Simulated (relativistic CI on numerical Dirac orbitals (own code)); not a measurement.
# Inner-shell lines of Eu⁴⁸⁺

These numbers are calculated, not measured: Dirac-Coulomb-Breit CI, separate exchange-only KLI orbitals for each configuration, model QED (radiative potential, 1s self-energy scaled to tabulated hydrogen-like ionisation energies), valence Slater integrals scaled by 0.9 (own radial code, finite nucleus).

Configuration list (outside the closed core 1s2 2s2): 2p6 3s2 3p3, 2p5 3s2 3p3 3d, 2p5 3s2 3p3 4s, 2p5 3s2 3p3 4d, 2p6 3s 3p4, 2p5 3s 3p4 4s. Levels of other configurations are missing.

The table holds the strongest lines. The upper levels have an inner-shell vacancy. Auger decay, open to those above the ionisation limit, is not computed, and radiative decays to configurations outside the model are missing too. Absolute energies can be off by a few tenths of a per cent, and at this charge the scaling can make term splittings too narrow, so close lines can change order. LS names give the leading component, which can be well under half, for lower levels too. Brackets number the levels in order of energy.

```tsv
λ (Å)	Upper	Lower	A (s⁻¹)	gA (s⁻¹)
1.98205	2p5 3s2 3p3 3d 2D_5/2 [139]	2p6 3s2 3p3 2P°_3/2 [8]	9.04e+14	5.43e+15
1.98134	2p5 3s2 3p3 3d 2D_5/2 [37]	2p6 3s2 3p3 2P°_3/2 [1]	8.39e+14	5.03e+15
1.98115	2p5 3s2 3p3 3d 2F_7/2 [106]	2p6 3s2 3p3 2D°_5/2 [3]	6.02e+14	4.82e+15
1.98102	2p5 3s2 3p3 3d 2P_3/2 [38]	2p6 3s2 3p3 2P°_3/2 [1]	1.13e+15	4.51e+15
1.9803	2p5 3s2 3p3 3d 2D_3/2 [112]	2p6 3s2 3p3 2P°_1/2 [4]	1.12e+15	4.49e+15
1.98029	2p5 3s2 3p3 3d 2P_1/2 [113]	2p6 3s2 3p3 2P°_1/2 [4]	1.26e+15	2.52e+15
1.98012	2p5 3s2 3p3 3d 4P_5/2 [103]	2p6 3s2 3p3 4S°_3/2 [2]	4.88e+14	2.93e+15
1.97963	2p5 3s2 3p3 3d 4P_1/2 [39]	2p6 3s2 3p3 2P°_3/2 [1]	1.14e+15	2.29e+15
1.97894	2p5 3s2 3p3 3d 2D_5/2 [110]	2p6 3s2 3p3 2D°_5/2 [3]	8.91e+14	5.34e+15
1.97868	2p5 3s2 3p3 3d 2P_3/2 [141]	2p6 3s2 3p3 2P°_3/2 [8]	1.25e+15	5.00e+15
1.97866	2p5 3s2 3p3 3d 2D_3/2 [104]	2p6 3s2 3p3 4S°_3/2 [2]	8.53e+14	3.41e+15
1.97841	2p5 3s2 3p3 3d 2P_3/2 [111]	2p6 3s2 3p3 2D°_5/2 [3]	1.10e+15	4.40e+15
1.9756	2p5 3s2 3p3 3d 2F_7/2 [115]	2p6 3s2 3p3 2D°_5/2 [3]	3.30e+14	2.64e+15
1.80769	2p5 3s2 3p3 3d 2F_7/2 [169]	2p6 3s2 3p3 2D°_5/2 [3]	5.15e+14	4.12e+15
1.80769	2p5 3s2 3p3 3d 4P_3/2 [167]	2p6 3s2 3p3 4S°_3/2 [2]	5.80e+14	2.32e+15
1.80674	2p5 3s2 3p3 3d 2D_3/2 [149]	2p6 3s2 3p3 2P°_3/2 [1]	7.37e+14	2.95e+15
1.80626	2p5 3s2 3p3 3d 2D_5/2 [150]	2p6 3s2 3p3 2P°_3/2 [1]	7.32e+14	4.39e+15
1.80376	2p5 3s2 3p3 3d 2P_3/2 [207]	2p6 3s2 3p3 2P°_3/2 [8]	6.32e+14	2.53e+15
1.80362	2p5 3s2 3p3 3d 2D_5/2 [208]	2p6 3s2 3p3 2P°_3/2 [8]	7.37e+14	4.42e+15
1.80202	2p5 3s2 3p3 3d 2D_5/2 [175]	2p6 3s2 3p3 4S°_3/2 [2]	4.07e+14	2.44e+15
```

Time and hardware: the calculation behind this needed 0.83 s of wall time on one thread (processor not recorded).
